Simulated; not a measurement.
Results of a calculation; reference values are marked as such.
Es II, 98 electrons, occupied as [Rn] 5f11 7s1. Level of theory: scalar-relativistic Kohn-Sham, LDA (Slater exchange, Perdew-Wang correlation), spin-polarised, spherical densities, point nucleus; open shells are filled with parallel spins first (spin-orbit coupling, left out, can overturn this in heavy ions) (a radial shooting solver on a logarithmic mesh with Libxc functionals).

Unscreened Slater integrals over Kohn-Sham orbitals (cm^-1). They are taken over the spin-up orbitals.

integral,value
"F0(7s,7s)",57128
"F0(7s,5f)",72161
"G3(7s,5f)",4144.3
"F0(7s,6p)",69849
"G1(7s,6p)",7592.7
"F0(7s,6s)",71597
"G0(7s,6s)",2683.0
"F0(5f,5f)",175720
"F2(5f,5f)",85762
"F4(5f,5f)",55613
"F6(5f,5f)",40710
"F0(5f,6p)",137790
"F2(5f,6p)",59627
"G2(5f,6p)",39200
"G4(5f,6p)",28679
"F0(5f,6s)",162240
"G3(5f,6s)",50268
"F0(6p,6p)",121580
"F2(6p,6p)",66050
"F0(6p,6s)",134610
"G1(6p,6s)",81095
"F0(6s,6s)",155050

Derived for the open shells (J is the average intra-shell exchange parameter used in DFT+U). 5f: F4/F2 = 0.648, F6/F2 = 0.475, J = (286 F2 + 195 F4 + 250 F6)/6435 = 7078 cm^-1.

Timing: the calculation behind this took 0.38 s on one thread of Arm Neoverse V2. The host was shared with other jobs, which can slow a run.
